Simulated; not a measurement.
Reactions of `[CH3][Ti]12345678([OH])([CH]9[CH]1[CH]2[CH]3[CH]94)[CH]1[CH]5[CH]6[CH]7[CH]18`.

Isolated molecules relaxed with PBE0-D4/def2-TZVP; ΔE leaves out vibrations. CCSD(T)/CBS is the MP2 limit (def2-TZVPP, def2-QZVPP) plus CCSD(T) − MP2 in def2-TZVPP, frozen cores. This one scheme is used for every species. DFT in def2-TZVPP. For Ga, Ti outer-core shells are correlated without core-valence functions, which leaves a few kJ/mol of doubt a bond. Scalar relativity is left out up to krypton. Each species was taken in one conformer, which may not be the lowest.

| reaction | ωB97X-V (kJ/mol) |
| --- | --- |
| `[CH3][Ti]12345678([OH])([C@H]9[C@@H]1[C@@H]2[C@@H]3[C@H]94)[C@H]1[C@@H]5[C@@H]6[C@@H]7[C@H]18` + HCl → `[OH][Ti]12345678([Cl])([C@H]9[C@@H]1[C@@H]2[C@@H]3[C@H]94)[C@H]1[C@@H]5[C@@H]6[C@@H]7[C@H]18` + CH₄ | -178 |
| `[CH3][Ti]12345678([OH])([C@H]9[C@@H]1[C@@H]2[C@@H]3[C@H]94)[C@H]1[C@@H]5[C@@H]6[C@@H]7[C@H]18` + `C[CH2][Al]([OH])[Cl]` → `[OH][Ti]12345678([Cl])([C@H]9[C@@H]1[C@@H]2[C@@H]3[C@H]94)[C@H]1[C@@H]5[C@@H]6[C@@H]7[C@H]18` + `C[CH2][Al]([CH3])[OH]` | 3 |
| `[CH3][Ti]12345678([OH])([C@H]9[C@@H]1[C@@H]2[C@@H]3[C@H]94)[C@H]1[C@@H]5[C@@H]6[C@@H]7[C@H]18` + `B[SiH2][SiH](N)F` → `[OH][Ti]12345678([F])([C@H]9[C@@H]1[C@@H]2[C@@H]3[C@H]94)[C@H]1[C@@H]5[C@@H]6[C@@H]7[C@H]18` + `B[SiH2][SiH](C)N` | -26 |
| `[CH3][Ti]12345678([OH])([C@H]9[C@@H]1[C@@H]2[C@@H]3[C@H]94)[C@H]1[C@@H]5[C@@H]6[C@@H]7[C@H]18` + HCl → `[CH3][Ti]12345678([Cl])([C@H]9[C@@H]1[C@@H]2[C@@H]3[C@H]94)[C@H]1[C@@H]5[C@@H]6[C@@H]7[C@H]18` + H₂O | -51 |
| `[CH3][Ti]12345678([OH])([C@H]9[C@@H]1[C@@H]2[C@@H]3[C@H]94)[C@H]1[C@@H]5[C@@H]6[C@@H]7[C@H]18` + H–F → `[CH3][Ti]12345678([F])([C@H]9[C@@H]1[C@@H]2[C@@H]3[C@H]94)[C@H]1[C@@H]5[C@@H]6[C@@H]7[C@H]18` + H₂O | -63 |
| `[CH3][Ti]12345678([OH])([C@H]9[C@@H]1[C@@H]2[C@@H]3[C@H]94)[C@H]1[C@@H]5[C@@H]6[C@@H]7[C@H]18` + `[CH3][GaH][CH2]F` → `[CH3][Ti]12345678([F])([C@H]9[C@@H]1[C@@H]2[C@@H]3[C@H]94)[C@H]1[C@@H]5[C@@H]6[C@@H]7[C@H]18` + `[CH3][GaH][CH2]O` | -52 |
| `[CH3][Ti]12345678([OH])([C@H]9[C@@H]1[C@@H]2[C@@H]3[C@H]94)[C@H]1[C@@H]5[C@@H]6[C@@H]7[C@H]18` + `[NH2][Ti]([Cl])([Cl])[Cl]` → `[CH3][Ti]12345678([Cl])([C@H]9[C@@H]1[C@@H]2[C@@H]3[C@H]94)[C@H]1[C@@H]5[C@@H]6[C@@H]7[C@H]18` + `[NH2][Ti]([OH])([Cl])[Cl]` | -41 |
| `[CH3][Ti]12345678([OH])([C@H]9[C@@H]1[C@@H]2[C@@H]3[C@H]94)[C@H]1[C@@H]5[C@@H]6[C@@H]7[C@H]18` → `C[O][TiH]12345678([C@H]9[C@@H]1[C@@H]2[C@@H]3[C@H]94)[C@H]1[C@@H]5[C@@H]6[C@@H]7[C@H]18` | 39 |
| `[CH3][Ti]12345678([OH])([C@H]9[C@@H]1[C@@H]2[C@@H]3[C@H]94)[C@H]1[C@@H]5[C@@H]6[C@@H]7[C@H]18` + H–F → `[OH][Ti]12345678([F])([C@H]9[C@@H]1[C@@H]2[C@@H]3[C@H]94)[C@H]1[C@@H]5[C@@H]6[C@@H]7[C@H]18` + CH₄ | -187 |
| `[CH3][Ti]12345678([OH])([C@H]9[C@@H]1[C@@H]2[C@@H]3[C@H]94)[C@H]1[C@@H]5[C@@H]6[C@@H]7[C@H]18` + H₂O → `[OH][Ti]12345678([OH])([C@H]9[C@@H]1[C@@H]2[C@@H]3[C@H]94)[C@H]1[C@@H]5[C@@H]6[C@@H]7[C@H]18` + CH₄ | -123 |

Q: Give the CCSD(T)/CBS values in the same order. (Best estimate.)

A: The calculation gave: -176, 4, -8, -62, -51, -46, -39, 48, -163, -109 kJ/mol.

Largest T1 diagnostic: 0.025, for `[NH2][Ti]([Cl])([Cl])[Cl]`.

Wall-clock times of runs on species here (2 to 27 atoms): CCSD(T)/def2-QZVPP single point (4 runs), 0.75 to 4.8 s each on 2 threads; PBE0-D4/def2-TZVPP single point (19 runs), 0.15 to 12 s each on 2 to 11 threads, plus one NVIDIA H100 GPU for 7 of the runs; wB97X-V/def2-TZVPP single point (19 runs), 0.4 to 14 s each on 2 to 11 threads, plus one NVIDIA H100 GPU for 7 of the runs; PBE0-D4/def2-TZVP relaxation (19 runs), 0.65 s to 4.6 min each on 2 to 11 threads, plus one NVIDIA H100 GPU for 7 of the runs; CCSD(T)/def2-TZVPP single point (19 runs), 0.25 s to 4.8 min each on 2 to 11 threads, plus one NVIDIA H100 GPU for 7 of the runs; PBE0-D4/def2-TZVP vibrational analysis (10 runs), 0.8 s to 4.3 min each on 2 to 4 threads. They ran on various AMD EPYC, Arm Neoverse and Intel Xeon processors (where recorded). Some hosts were shared, so the times are rough. The program was a development build.
